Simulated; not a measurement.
Total energies of W(CtBu)Me3 (C8H18W) from the program at PBE-D4/def2-TZVP, gas phase (1 Eh = 27.2114 eV = 2625.5 kJ/mol). The reference geometry is relaxed at PBE-D4/def2-SVP.

```csv
atom,x (Å),y (Å),z (Å)
W1,-1.283,0.919,0.573
C2,0.067,-0.050,-0.031
C3,1.210,-0.862,-0.541
C4,0.677,-2.214,-1.071
C5,1.910,-0.092,-1.685
C6,2.212,-1.111,0.610
H7,0.166,-2.780,-0.267
H8,1.513,-2.836,-1.458
H9,-0.048,-2.057,-1.895
H10,2.766,-0.679,-2.081
H11,2.295,0.884,-1.326
H12,1.206,0.102,-2.519
H13,1.728,-1.658,1.444
H14,2.602,-0.153,1.008
H15,3.073,-1.715,0.252
C16,-1.957,-0.231,2.218
H17,-2.816,0.283,2.715
H18,-1.153,-0.389,2.970
H19,-2.290,-1.239,1.887
C20,-2.583,0.962,-1.098
H21,-3.493,1.563,-0.857
H22,-2.902,-0.067,-1.380
H23,-2.092,1.401,-1.994
C24,-0.336,2.749,1.059
H25,0.179,3.198,0.182
H26,0.439,2.595,1.843
H27,-1.090,3.478,1.443
```

```
            state   geometry  energy (Eh)
 charge 0 singlet  reference   -382.47769
 charge 1 doublet  reference   -382.19452
charge -1 doublet  reference   -382.46545
```

In the def2 sets W takes a core potential; there is no spin–orbit coupling.

Question: Work out the vertical ionisation energy to the doublet.

Answer: E(charge 1 doublet) − E(charge 0 singlet) = -382.19452 − (-382.47769) = 0.28317 Eh = 7.71 eV. For comparison, −ε of the highest occupied level is 5.09 eV at this level, 2.62 eV less.

Question: Work out the vertical electron affinity, to the doublet.

Answer: E(charge 0 singlet) − E(charge -1 doublet) = -382.47769 − (-382.46545) = -0.01224 Eh = -0.33 eV; negative, so the extra electron isn't bound. The basis lacks diffuse functions, which makes affinities too small.

Question: Give the fundamental gap IE − EA, the Mulliken electronegativity (IE + EA)/2 and the hardness (IE − EA)/2.

Answer: From the values in Eh: IE − EA = 0.28317 − (-0.01224) = 0.29541 Eh = 8.04 eV; (IE + EA)/2 = 3.69 eV; (IE − EA)/2 = 4.02 eV. The HOMO–LUMO gap of the same run is 3.17 eV, 4.87 eV smaller than the fundamental gap.

The restricted singlet is unstable towards broken spin symmetry in Hartree–Fock (as tested in another run); at PBE-D4/def2-TZVP this wasn't settled. At PBE-D4/def2-TZVP the highest occupied level of the charge -1 doublet lies above zero (up to 2.70 eV). By energy differences it is unbound by 0.33 eV (vertical, to the charge 0 singlet, at PBE-D4/def2-TZVP) and held by the finite basis. At PBE-D4/def2-TZVP the gap within one spin of the charge -1 doublet nearly closes, so an electron or hole may be smeared out by delocalisation error.

Cost: 3 timed runs behind this (PBE-D4/def2-TZVP single point; inputs of 27 atoms) took 8 to 39 s of wall time each, on 4 threads of Arm Neoverse V2. Launch command: `dft run in.yaml --threads 4 --pin off --events-out ev --progress --plain --max-ram 6963MiB`. The hosts were shared with other jobs. The program was a development build.
